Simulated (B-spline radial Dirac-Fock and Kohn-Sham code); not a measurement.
## Magnetic form factor of the 6d shell of No

System: neutral nobelium in the configuration [Rn] 5f13 6d1 7s2 (not the ground configuration).

Level of theory: Dirac-Fock orbitals of the configuration average with a finite nucleus; a radial atomic solver. ⟨j_K⟩ is the integral of the 6d radial density with the spherical Bessel function j_K(4πsr), s = sin θ/λ.

```
s (Å⁻¹)     ⟨j0⟩     ⟨j2⟩     ⟨j4⟩
      0   1.0000   0.0000   0.0000
   0.05   0.8012   0.0747   0.0034
    0.1   0.4393   0.1773   0.0294
   0.15   0.1765   0.2024   0.0670
    0.2   0.0419   0.1723   0.0915
   0.25  -0.0121   0.1257   0.0980
    0.3  -0.0254   0.0822   0.0920
   0.35  -0.0215   0.0483   0.0794
    0.4  -0.0122   0.0246   0.0645
   0.45  -0.0030   0.0096   0.0498
    0.5   0.0040   0.0010   0.0366
    0.6   0.0103  -0.0040   0.0168
    0.7   0.0096  -0.0018   0.0054
    0.8   0.0061   0.0017   0.0002
    0.9   0.0025   0.0042  -0.0011
      1   0.0001   0.0051  -0.0005
    1.1  -0.0010   0.0048   0.0007
    1.2  -0.0012   0.0038   0.0019
    1.4   0.0000   0.0015   0.0030
    1.6   0.0012   0.0000   0.0027
```

Radial moments of the shell: ⟨r²⟩ = 12.44, ⟨r⁴⟩ = 338.1, ⟨r⁶⟩ = 17220 in powers of bohr.

Values without a named source are computed, but for edge energies of neutral atoms, which are taken from tables.
